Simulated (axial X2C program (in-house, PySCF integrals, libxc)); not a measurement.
# Working with the constants of NaAt

A bond curve at the CCSD(T) level, with spin–orbit coupling, was computed with an axial X2C code built on PySCF integrals (basis At dyall-cv3z [12s14p10d5f1g], Na dyall-cv3z [9s8p5d2f] (cores contracted in-house)) for the state Ω = 0 (closed shell). Its fit gives Re = 2.8500 Å, ωe = 226.0 cm⁻¹, ωexe = 0.75 cm⁻¹ and αe = 5.213e-04 cm⁻¹; the masses are 209.9871 and 22.9898 u. Two-component means X2C with spin–orbit coupling and atomic mean-field Coulomb and Gaunt terms.

Correlated methods: 8 electrons correlated (number of frozen shells: At 5 s, 4 p, 3 d, 1 f; Na 2 s, 1 p), 254 virtual spin orbitals or spinors in MP2, 80 natural virtuals in coupled cluster.

Task: Find the reduced mass, Be and the force constant.

Result: From the CCSD(T) values: μ = 20.7212 u. Be = 16.8576/(μ Re²) = 0.1002 cm⁻¹. k = 5.8918×10⁻⁷ μ ωe² = 0.624 mdyn/Å.

Task: Estimate De from a Morse curve and compare with the computed well depth of 2.224 eV to At + Na.

Result: De(Morse) = ωe²/(4ωexe) = 2.111 eV against 2.224 eV computed, a ratio of 0.95. For De the Morse form works well here.

Task: Where do the fundamental and the first overtone lie?

Result: ν(1←0) = ωe − 2ωexe = 224.5 cm⁻¹; ν(2←0) = 2ωe − 6ωexe = 447.5 cm⁻¹.

Task: Estimate the centrifugal constant by the Kratzer relation.

Result: D = 4Be³/ωe² = 7.87e-08 cm⁻¹.

Task: Give B0, the J = 1←0 line in GHz and the most populated J at 300 K (kT = 208.5 cm⁻¹).

Result: B0 = Be − αe/2 = 0.0999 cm⁻¹; 2B0 = 5.99 GHz; J(max) ≈ √(kT/2B0) − 1/2 = 31.8, so J = 32.

One determinant describes the state; a PBE0 search over occupations chose it and may have missed a lower one. De is counted from the lowest determinant-based energies of the atoms at the same level, without counterpoise correction. Coupled cluster ran in a truncated set of natural virtual spinors; the MP2 energy of the rest was added. (T) has no such correction and the atoms are truncated less, which lowers De at CCSD(T) by a hundredth of an eV or more. With the outer-core shells frozen, correlated bond lengths of heavy atoms tend to come out a few hundredths of an ångström too long.

The run behind this (2 atoms in its input) took 15 s on one thread of Arm Neoverse V1. The host was shared with other jobs, which can slow a run.
